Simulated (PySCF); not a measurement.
CH$_{7}$GaO, singlet, geometry from GFN2-xTB (such geometries of metal compounds can be far from the true shape). Base run: PySCF with HF/6-31G*, polarisability.

The PySCF input:
```python
from pyscf import gto, scf
from pyscf.prop import polarizability

mol = gto.M(
    atom='''
Ga    0.40981211   -0.20298852   -0.12588706
H     1.13777247   -0.92203608    1.05972926
H     1.38525351    0.74073875   -0.91717096
C    -1.30780058   -0.85921382   -0.93432684
H    -1.79882160   -0.07762836   -1.52393591
H    -2.01103898   -1.17908800   -0.15890791
H    -1.15845791   -1.71266717   -1.60214474
O    -0.26484684    1.35821583    1.22551465
H    -0.71766023    2.17251415    0.97672975
H     0.42435533    1.56036727    1.87004309
''',
    basis='6-31g*',
    verbose=4,
)

mf = scf.RHF(mol)
mf.kernel()
alpha = mf.Polarizability().polarizability()[2, 2]
print('alpha_zz =', alpha)
```

The base run was repeated with changes; each row names its change, and settings that it needs were set with it.

```csv
change,alpha_zz (bohr³),basis functions,core-seconds (rough)
base,38.24,74,3
finite field (a.u.) = 0.001; conv_tol = 1e-11,38.24,74,3
finite field (a.u.) = 2e-4; conv_tol = 1e-6,37.97,74,1
functional = pbe0,[?],74,20
functional = pbe,42.83,74,20
basis = STO-3G,20.11,35,0.7
"functional = lda,vwn",43.48,74,10
functional = camb3lyp,[?],74,40
basis = cc-pVDZ,40.40,90,5
basis = 6-31G,35.89,59,2
basis = def2-SVP,39.85,95,4
finite field (a.u.) = 0.02; conv_tol = 1e-11,38.29,74,3
```

Problem. Some entries are withheld; supply them.

Solution. 
- functional = pbe0, alpha_zz (bohr³): 41.31
- functional = camb3lyp, alpha_zz (bohr³): 40.88

Finite-field rows take the second difference of the energy in a field along z; a small field with loose convergence shows SCF noise divided by the square of the field, and a large one adds hyperpolarisability.
